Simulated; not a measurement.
Stepwise reaction of `COB(O)OC` with hydrogen sulfide, as a gas-phase model of exchange steps in deposition or etching. ΔE in kJ/mol.

Computed with an electronic-structure code on PBE0-D4/def2-TZVP structures; ΔE is electronic, products minus reactants. CBS: MP2 limit from def2 TZ/QZ plus the TZ coupled-cluster correction, frozen cores. This one scheme is used for every species. Functionals use def2-TZVPP. B3LYP here is the variant with VWN-RPA as its local correlation; programs differ in this. Each species was taken in one conformer, which may not be the lowest.

```tsv
step	reaction	PBE-D4	B3LYP-D4	ωB97M-V	CCSD(T)/CBS
1	`COB(O)OC` + H₂S → `COB(O)S` + CH₃OH	53.7	66.9	66.2	64.3
2	`COB(O)S` + H₂S → `OB(S)S` + CH₃OH	58.1	70.2	71.1	67.9
```

(1) By hand: ΔE of the 2 steps together at CCSD(T)/CBS.

## Answers

(1) (64.3) + (67.9) = 132.2 kJ/mol, or 66.1 kJ/mol a step.

In ΔE the steps differ by no more than 3.6 kJ/mol. All are uphill at CCSD(T)/CBS. PBE-D4 differs from CCSD(T)/CBS by -10.6 to -9.8 kJ/mol a step. Isolated molecules leave out the surface, adducts and barriers. Largest T1 diagnostic: 0.013.

Wall-clock times of runs on species here (3 to 13 atoms): PBE-D4/def2-TZVPP single point (5 runs), 0.2 to 3.4 s each; PBE0-D4/def2-TZVP vibrational analysis (3 runs), 2.9 s to 1.9 min each. They ran on 2 to 4 threads of AMD EPYC 7R13 or Intel Xeon 6975P-C (where recorded). Some hosts were shared, so the times are rough. The program was a development build.
